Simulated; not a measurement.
All-electron atom: the gold ion Au4+ in [Xe] 4f14 5d7.

Calculated with a radial shooting solver on a logarithmic mesh with Libxc functionals: scalar-relativistic Kohn-Sham, BP86, spin-polarised, spherical densities, finite nucleus; open shells are filled with parallel spins first (spin-orbit coupling, left out, can overturn this in heavy ions); Fermi nuclear charge, rms radius 5.4371 fm.

Energy parts (eV):
| part | energy |
|---|---|
| total | -517172.50 |
| kinetic | 578334.65 |
| electron-nucleus | -1282606.08 |
| Hartree | 196968.58 |
| exchange-correlation | -9869.66 |

Orbitals (lengths in bohr, moments of r in powers of bohr):
orbital  occ.  eigenvalue (eV)       <r^4>      <r^2>
1s down     1        -80804.23   4.248e-07  0.0003933
1s up       1        -80804.23   4.248e-07  0.0003933
2s up       1        -14301.80  0.00006226   0.005996
2s down     1        -14301.54  0.00006226   0.005995
2p up       3        -12375.71  0.00005050   0.005046
2p down     3        -12375.50  0.00005050   0.005046
3s up       1        -3416.270    0.002251    0.03866
3s down     1        -3416.173    0.002251    0.03866
3p up       3        -2857.263    0.002473    0.03973
3p down     3        -2857.154    0.002473    0.03973
3d up       5        -2258.817    0.001901    0.03291
3d down     5        -2258.631    0.001901    0.03291
4s up       1        -782.9841     0.05046     0.1870
4s down     1        -782.7320     0.05046     0.1870
4p up       3        -599.5782     0.06749     0.2136
4p down     3        -599.3423     0.06744     0.2135
4d up       5        -379.0361     0.09352     0.2428
4d down     5        -378.7626     0.09326     0.2426
5s up       1        -161.3372       1.309     0.9531
5s down     1        -159.6533       1.292     0.9467
4f up       7        -134.2632      0.1852     0.3009
4f down     7        -133.8772      0.1818     0.2989
5p up       3        -112.2372       2.333      1.255
5p down     3        -110.1836       2.312      1.248
5d up       5         -56.0951       7.575      2.176
5d down     2         -53.7992       7.837      2.200

The highest occupied level is 5d down at -53.799 eV. The spin density at the nucleus is -18.62 e/bohr^3 (1s -0.23, 2s -2.37, 3s 0.09, 4s 2.60, 5s -18.72). The density falls to 0.001 e/bohr^3 at r = 3.09 bohr.

Time and hardware: the calculation behind this took 0.26 s (wall time) on one thread (processor not recorded).
